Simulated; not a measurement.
Relaxation of TaF5 (start shape: pentagonal planar). Method: B3LYP (VWN5)/def2-TZVP with def2 ECPs, restricted as run.

Input:
```yaml
crystal:
  periodic: [false, false, false]
  atoms:
    - { symbol: Ta, position_ang: [0.0, 0.0, 0.0] }
    - { symbol: F, position_ang: [2.3599, 0.0, 0.0] }
    - { symbol: F, position_ang: [0.7292, 2.2444, 0.0] }
    - { symbol: F, position_ang: [-1.9092, 1.3871, 0.0] }
    - { symbol: F, position_ang: [-1.9092, -1.3871, 0.0] }
    - { symbol: F, position_ang: [0.7292, -2.2444, 0.0] }
basis:
  gaussian: { orbitals: def2-TZVP }
hamiltonian:
  xc: b3lyp5
magnetization:
  spin_polarized: false
relax:
  f_tol: 0.004
  max_steps: 150
  escape_saddle: false
```

Output:

```
[...]
integrals: 0.10 GiB planned
1154 factors; their error is unknown
mean field: 0.83 GiB planned
mean field evaluation 1: about -15105.3851 eV, gradient 1.1e2 eV
mean field evaluation 2: about -14409.2019 eV, gradient 5.5e2 eV
mean field evaluation 4: about -15132.9669 eV, gradient 1.7e1 eV
mean field evaluation 8: about -15133.4305 eV, gradient 2.2e0 eV
mean field evaluation 16: about -15133.4876 eV, gradient 1.7e-3 eV
mean field -15133.48756370 eV, -556.1454101195 hartree, gradient 5.4e-5 eV, S^2 0.000000; 1 other end points of the search recorded, 0 dependent functions left out
the calculation of the forces begins
reference -15133.48777612 eV, -556.1454179260 hartree; 29, 29 occupied and 166, 166 virtual orbitals, 1154 factors
relax step   1: F+E_penalty+E_count = -15133.48756370 eV  Δ(F+E_penalty+E_count) = +0.000e0 eV  max|allowed force component| = 4.980e0 eV/Å  Δτ_max = 0.0000 Å  (59 SCF iters, accepted)
these checks for a lower state are left out or cut short: starts, cluster_reference, orbital_swaps, neighbouring_geometries, increment
integrals: 0.10 GiB planned
1154 factors; their error is unknown
mean field: 0.86 GiB planned
mean field evaluation 32: about -15138.1471 eV, gradient 2.1e-1 eV
mean field -15138.14717798 eV, -556.3166477860 hartree, gradient 1.9e-5 eV, S^2 0.000000; 0 other end points of the search recorded, 0 dependent functions left out
the calculation of the forces begins
reference -15138.14739897 eV, -556.3166559074 hartree; 29, 29 occupied and 166, 166 virtual orbitals, 1154 factors
relax step   2: F+E_penalty+E_count = -15138.14717798 eV  Δ(F+E_penalty+E_count) = -4.660e0 eV  max|allowed force component| = 4.342e0 eV/Å  Δτ_max = 0.1950 Å  (42 SCF iters, accepted)
these checks for a lower state are left out or cut short: starts, cluster_reference, orbital_swaps, neighbouring_geometries, increment
integrals: 0.10 GiB planned
1154 factors; their error is unknown
mean field: 0.90 GiB planned
mean field -15141.22232602 eV, -556.4296573921 hartree, gradient 2.1e-5 eV, S^2 0.000000; 0 other end points of the search recorded, 0 dependent functions left out
the calculation of the forces begins
reference -15141.22255582 eV, -556.4296658371 hartree; 29, 29 occupied and 166, 166 virtual orbitals, 1154 factors
relax step   3: F+E_penalty+E_count = -15141.22232602 eV  Δ(F+E_penalty+E_count) = -3.075e0 eV  max|allowed force component| = 1.398e0 eV/Å  Δτ_max = 0.1950 Å  (39 SCF iters, accepted)
these checks for a lower state are left out or cut short: starts, cluster_reference, orbital_swaps, neighbouring_geometries, increment
integrals: 0.11 GiB planned
1154 factors; their error is unknown
mean field: 0.92 GiB planned
mean field -15141.36594186 eV, -556.4349351769 hartree, gradient 1.2e-5 eV, S^2 0.000000; 0 other end points of the search recorded, 0 dependent functions left out
the calculation of the forces begins
reference -15141.36617327 eV, -556.4349436810 hartree; 29, 29 occupied and 166, 166 virtual orbitals, 1154 factors
relax step   4: F+E_penalty+E_count = -15141.36594186 eV  Δ(F+E_penalty+E_count) = -1.436e-1 eV  max|allowed force component| = 6.849e-1 eV/Å  Δτ_max = 0.0687 Å  (39 SCF iters, accepted)
these checks for a lower state are left out or cut short: starts, cluster_reference, orbital_swaps, neighbouring_geometries, increment
integrals: 0.11 GiB planned
1154 factors; their error is unknown
mean field: 0.91 GiB planned
mean field -15141.39955046 eV, -556.4361702701 hartree, gradient 1.3e-5 eV, S^2 0.000000; 0 other end points of the search recorded, 0 dependent functions left out
the calculation of the forces begins
reference -15141.39978157 eV, -556.4361787632 hartree; 29, 29 occupied and 166, 166 virtual orbitals, 1154 factors
relax step   5: F+E_penalty+E_count = -15141.39955046 eV  Δ(F+E_penalty+E_count) = -3.361e-2 eV  max|allowed force component| = 2.499e-2 eV/Å  Δτ_max = 0.0193 Å  (34 SCF iters, accepted)
these checks for a lower state are left out or cut short: starts, cluster_reference, orbital_swaps, neighbouring_geometries, increment
integrals: 0.11 GiB planned
1154 factors; their error is unknown
mean field: 0.91 GiB planned
mean field evaluation 64: about -15141.3526 eV, gradient 6.8e-1 eV
mean field -15141.39959411 eV, -556.4361718742 hartree, gradient 1.3e-5 eV, S^2 0.000000; 0 other end points of the search recorded, 0 dependent functions left out
the calculation of the forces begins
reference -15141.39982520 eV, -556.4361803668 hartree; 29, 29 occupied and 166, 166 virtual orbitals, 1154 factors
relax step   6: F+E_penalty+E_count = -15141.39959411 eV  Δ(F+E_penalty+E_count) = -4.365e-5 eV  max|allowed force component| = 6.917e-4 eV/Å  Δτ_max = 0.0008 Å  (37 SCF iters, accepted)
integrals: 0.11 GiB planned
1154 factors; their error is unknown
mean field: 0.91 GiB planned
mean field -15141.39959411 eV, -556.4361718742 hartree, gradient 5.6e-5 eV, S^2 0.000000; 1 other end points of the search recorded, 0 dependent functions left out
the calculation of the forces begins
reference -15141.39982520 eV, -556.4361803668 hartree; 29, 29 occupied and 166, 166 virtual orbitals, 1154 factors
Total energy: -15141.39982520 eV, -556.4361803668 hartree
Atom 0 at    -0.000066    -0.000000    -0.000000 Å, force    -0.000275     0.000000     0.000000 eV/Å
Atom 1 at     1.921193     0.000000     0.000000 Å, force     0.000692     0.000000     0.000000 eV/Å
Atom 2 at     0.593732     1.827140    -0.000000 Å, force    -0.000047     0.000274    -0.000000 eV/Å
Atom 3 at    -1.554345     1.129272     0.000000 Å, force    -0.000161     0.000418     0.000000 eV/Å
Atom 4 at    -1.554345    -1.129272    -0.000000 Å, force    -0.000161    -0.000418     0.000000 eV/Å
Atom 5 at     0.593732    -1.827140     0.000000 Å, force    -0.000047    -0.000274    -0.000000 eV/Å
Dipole moment:    -0.000163    -0.000000     0.000000 e Å
```

Vibrations at the relaxed geometry, end of the output:

```
the calculation of the forces begins
reference -15141.39980484 eV, -556.4361796186 hartree; 29, 29 occupied and 166, 166 virtual orbitals, 1154 factors
WARN: phonons: modes at or below zero, which the zero-point energy, F, S and C_V leave out: 2, the lowest at -256.84 cm⁻¹ …
Total energy: -15141.39982520 eV, -556.4361803668 hartree
Atom 0 at    -0.000066     0.000000    -0.000000 Å, force    -0.000279     0.000000    -0.000000 eV/Å
Atom 1 at     1.921193     0.000000     0.000000 Å, force     0.000693    -0.000000     0.000000 eV/Å
Atom 2 at     0.593732     1.827140     0.000000 Å, force    -0.000047     0.000273    -0.000000 eV/Å
Atom 3 at    -1.554345     1.129272     0.000000 Å, force    -0.000160     0.000417     0.000000 eV/Å
Atom 4 at    -1.554345    -1.129272    -0.000000 Å, force    -0.000160    -0.000417    -0.000000 eV/Å
Atom 5 at     0.593732    -1.827140     0.000000 Å, force    -0.000047    -0.000273     0.000000 eV/Å
Dipole moment:    -0.000163    -0.000000    -0.000000 e Å
Vibrations: -256.84 -256.73 126.69 338.20 338.51 460.71 460.84 553.82 553.89 633.66 633.72 682.22 cm⁻¹, zero-point energy 0.296462 eV
```

Outcome: the intended bonds are there, in a shape that is pentagonal planar; saddle of order 2, 257i, 257i cm⁻¹. Spin–orbit coupling is left out, which matters for heavy atoms. The symmetry of the start probably held the run here. Following the imaginary modes down leads 5.04 eV lower, to a minimum (same bonds, trigonal bipyramidal; D3h). Bonds are judged by distance (1.2 times the sum of covalent radii, 1.32 for bridging hydrogen, 1.5 where pieces are held stiffly; atoms across a flat four-ring of two O, N, S or halogen bridges, and doubly bridged s-block atoms, are not joined).
